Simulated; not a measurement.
The argon ion Ar3+, configuration [Ne] 3s2 3p3.

Method: scalar-relativistic Kohn-Sham, MS2 meta-GGA, spin-polarised, spherical densities, finite nucleus; open shells are filled with parallel spins first; meta-GGA in the generalised Kohn-Sham scheme; Fermi nuclear charge, rms radius 3.4274 fm; computed with a radial shooting solver on a logarithmic mesh with Libxc functionals.

Energy parts (eV):
| part | energy |
|---|---|
| total | -14322.410 |
| kinetic | 14400.254 |
| electron-nucleus | -33483.994 |
| Hartree | 5571.087 |
| exchange-correlation | -809.757 |

Orbitals (lengths in bohr, moments of r in powers of bohr):
orbital  occ.  eigenvalue (eV)      <r^4>
1s up       1        -3180.317  0.0002516
1s down     1        -3179.510  0.0002514
2s up       1        -350.0503    0.07196
2s down     1        -349.6925    0.07130
2p up       3        -280.0298    0.06475
2p down     3        -279.0383    0.06404
3s up       1         -69.0437      5.517
3s down     1         -62.9082      5.906
3p up       3         -52.2090      7.991
3p down     0         -46.7509      9.145

The highest occupied level is 3p up at -52.209 eV. Spin moment in Bohr magnetons: 3. The spin density at the nucleus is 0.4101 e/bohr^3 (1s -0.5314, 2s 0.7357, 3s 0.2058). The electron density at the nucleus is 4361 e/bohr^3 (large components only). Summed over all electrons, <r^2> = 11.96 bohr^2, which gives a Langevin (diamagnetic) susceptibility term of -9.47 x 10^-6 cm^3/mol. For comparison, the ionisation energy in NIST's Atomic Spectra Database is 59.6 eV (semi-empirical). In exact Kohn-Sham theory the highest level is minus the ionisation energy, but local and semilocal functionals leave it too shallow, through self-interaction and a potential that decays too fast; potentials with the right tail come closer. The density falls to 0.001 e/bohr^3 at r = 2.95 bohr.

The run behind this took 0.1 s on one thread (processor not recorded).
